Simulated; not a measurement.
The radium ion Ra2+, 86 electrons, occupied as [Rn] (the NIST ground configuration).

Method: scalar-relativistic Kohn-Sham, PBE, spin-polarised, spherical densities, finite nucleus; Fermi nuclear charge, rms radius 5.7211 fm; computed with a radial shooting solver on a logarithmic mesh with Libxc functionals.

Energy parts (Ry):
part                        energy
total                  -49924.7525
kinetic                 57654.2694
electron-nucleus      -125430.9434
Hartree                 18723.5806
exchange-correlation     -871.6592

Orbitals (lengths in bohr, moments of r in powers of bohr):
| orbital | occ. | eigenvalue (Ry) | <1/r> | <r> | <r^4> | <r^2> |
|---|---|---|---|---|---|---|
| 1s | 2 | -7653.604 | 113.5 | 0.01457 | 2.475e-07 | 0.0002963 |
| 2s | 2 | -1407.482 | 26.72 | 0.06121 | 0.00003462 | 0.004453 |
| 2p | 6 | -1186.738 | 22.83 | 0.05640 | 0.00003024 | 0.003896 |
| 3s | 2 | -349.8423 | 9.882 | 0.1579 | 0.001227 | 0.02853 |
| 3p | 6 | -287.7908 | 8.773 | 0.1611 | 0.001420 | 0.03012 |
| 3d | 10 | -230.0774 | 8.181 | 0.1463 | 0.001092 | 0.02502 |
| 4s | 2 | -86.51704 | 4.293 | 0.3439 | 0.02552 | 0.1334 |
| 4p | 6 | -66.20255 | 3.815 | 0.3687 | 0.03484 | 0.1543 |
| 4d | 10 | -44.45328 | 3.443 | 0.3842 | 0.04480 | 0.1700 |
| 4f | 14 | -20.94709 | 3.087 | 0.3877 | 0.05758 | 0.1772 |
| 5s | 2 | -18.71237 | 1.891 | 0.7318 | 0.5054 | 0.5986 |
| 5p | 6 | -12.64620 | 1.634 | 0.8254 | 0.8437 | 0.7650 |
| 5d | 10 | -5.99823 | 1.322 | 0.9953 | 1.971 | 1.129 |
| 6s | 2 | -3.46860 | 0.7806 | 1.670 | 14.00 | 3.115 |
| 6p | 6 | -2.10674 | 0.6208 | 2.060 | 33.79 | 4.766 |

The highest occupied level is 6p at -28.664 eV. For comparison, the ionisation energy in NIST's Atomic Spectra Database is 31 eV (theoretical). In exact Kohn-Sham theory the highest level is minus the ionisation energy, but local and semilocal functionals leave it too shallow, through self-interaction and a potential that decays too fast; potentials with the right tail come closer. Summed over all electrons, <r^2> = 57.79 bohr^2, which gives a Langevin (diamagnetic) susceptibility term of -45.8 x 10^-6 cm^3/mol. The density falls to 0.001 e/bohr^3 at r = 3.92 bohr. The electron density at the nucleus is 4.848e+06 e/bohr^3 (large components only).

Beside tabulated values, note that scalar-relativistic runs lack spin-orbit coupling.

Time and hardware: the run behind this needed 0.32 s (wall time) on one thread of Intel Xeon Platinum 8488C. The host was shared with other jobs.
